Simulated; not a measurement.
Species: Lv0.625+. Configuration: [Rn] 5f14 6d10 7s2 7p(up 3, down 0.375) (fractional occupations, a model configuration).

Method: scalar-relativistic Kohn-Sham, PBE, spin-polarised, spherical densities, point nucleus; computed with a radial shooting solver on a logarithmic mesh with Libxc functionals.

Energy parts (eV):
| part | energy |
|---|---|
| total | -1412457.50 |
| kinetic | 1997163.41 |
| electron-nucleus | -3882233.40 |
| Hartree | 492608.31 |
| exchange-correlation | -19995.83 |

Orbitals (lengths in bohr, moments of r in powers of bohr; <r^-3> diverges for s and p1/2):
| orbital | occ. | eigenvalue (eV) | <r^-3> |
|---|---|---|---|
| 1s up | 1 | -214650.2 | - |
| 1s down | 1 | -214650.1 | - |
| 2s up | 1 | -44574.24 | - |
| 2s down | 1 | -44574.23 | - |
| 2p up | 3 | -32106.12 | 138900 |
| 2p down | 3 | -32106.10 | 138900 |
| 3s up | 1 | -12049.45 | - |
| 3s down | 1 | -12049.44 | - |
| 3p up | 3 | -8750.990 | 37170 |
| 3p down | 3 | -8750.975 | 37170 |
| 3d up | 5 | -6986.595 | 3060 |
| 3d down | 5 | -6986.582 | 3060 |
| 4s up | 1 | -3516.409 | - |
| 4s down | 1 | -3516.389 | - |
| 4p up | 3 | -2455.513 | 10970 |
| 4p down | 3 | -2455.493 | 10970 |
| 4d up | 5 | -1785.480 | 855.4 |
| 4d down | 5 | -1785.460 | 855.4 |
| 4f up | 7 | -1182.570 | 200.7 |
| 4f down | 7 | -1182.550 | 200.7 |
| 5s up | 1 | -956.8286 | - |
| 5s down | 1 | -956.7906 | - |
| 5p up | 3 | -601.8458 | 3220 |
| 5p down | 3 | -601.8119 | 3220 |
| 5d up | 5 | -354.2773 | 224.9 |
| 5d down | 5 | -354.2344 | 224.9 |
| 6s up | 1 | -199.1475 | - |
| 6s down | 1 | -199.0484 | - |
| 5f up | 7 | -130.2738 | 40.54 |
| 5f down | 7 | -130.2146 | 40.55 |
| 6p up | 3 | -98.9356 | 710.8 |
| 6p down | 3 | -98.8481 | 711.0 |
| 6d up | 5 | -31.1313 | 33.14 |
| 6d down | 5 | -30.7872 | 33.72 |
| 7s up | 1 | -27.0926 | - |
| 7s down | 1 | -26.0397 | - |
| 7p up | 3 | -9.9683 | 72.36 |
| 7p down | 0.375 | -8.3871 | 72.23 |

The highest occupied level is 7p down at -8.387 eV. Spin moment in Bohr magnetons: 2.625. The density falls to 0.001 e/bohr^3 at r = 4.64 bohr. Summed over all electrons, <r^2> = 86.09 bohr^2, which gives a Langevin (diamagnetic) susceptibility term of -68.2 x 10^-6 cm^3/mol.

Time and hardware: the calculation behind this took 0.46 s (wall time) on one thread (processor not recorded).
